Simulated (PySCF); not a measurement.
# Correlation energy of Ni²³⁺ (nickel, charge +23)

[He] 2s2 2p1, 2P determinant. Calculation: PySCF 2.14, in an uncontracted even-tempered set (15 s from 5.1 bohr⁻², ratio 2.5; 9 p from 6.6 bohr⁻², ratio 2.5; 5 d from 28 bohr⁻², ratio 2.7; 4 f from 42 bohr⁻², ratio 2.7); no relativity, point nucleus. Frozen: nothing; 5 electrons correlated; the 10 highest virtual orbitals of each spin left out.

| level | correlation energy (mhartree) |
| --- | --- |
| CCSD | -302.56 |
| (T) | -1.41 |
| CCSD(T) | -303.97 |

Diagnostics: T1 = 0.00079, D1 = 0.0018, largest double amplitude 0.122.

Cost of the coupled-cluster step: about 24 core-seconds, for 5 correlated electrons.

Iterations:

```
CC2 = 0
CCSD nocc = (np.int64(3), np.int64(2)), nmo = (85, 85)
frozen orbitals [[85, 86, 87, 88, 89, 90, 91, 92, 93, 94], [85, 86, 87, 88, 89, 90, 91, 92, 93, 94]]
max_cycle = 100
direct = 0
conv_tol = 1e-08
conv_tol_normt = 1e-06
diis_space = 8
diis_start_cycle = 0
Init t2, MP2 energy = -0.212878574774191
Init E_corr(UCCSD) = -0.212878574774191
cycle = 1  E_corr(UCCSD) = -0.260809290594256  dE = -0.0479307158  norm(t1,t2) = 0.0425154
cycle = 2  E_corr(UCCSD) = -0.28276646308243  dE = -0.0219571725  norm(t1,t2) = 0.0204661
cycle = 3  E_corr(UCCSD) = -0.302688037506672  dE = -0.0199215744  norm(t1,t2) = 0.00977066
cycle = 4  E_corr(UCCSD) = -0.30254211881664  dE = 0.00014591869  norm(t1,t2) = 5.91521e-05
cycle = 5  E_corr(UCCSD) = -0.30255782984917  dE = -1.57110325e-05  norm(t1,t2) = 7.83708e-06
cycle = 6  E_corr(UCCSD) = -0.302558301320697  dE = -4.71471527e-07  norm(t1,t2) = 2.01366e-07
cycle = 7  E_corr(UCCSD) = -0.302558270238944  dE = 3.10817527e-08  norm(t1,t2) = 2.7563e-08
cycle = 8  E_corr(UCCSD) = -0.302558262061745  dE = 8.1771997e-09  norm(t1,t2) = 1.2439e-08
UCCSD converged
E(UCCSD) = -1014.658140305154  E_corr = -0.3025582620617447
UCCSD(T) correction = -0.00141074881396028
```
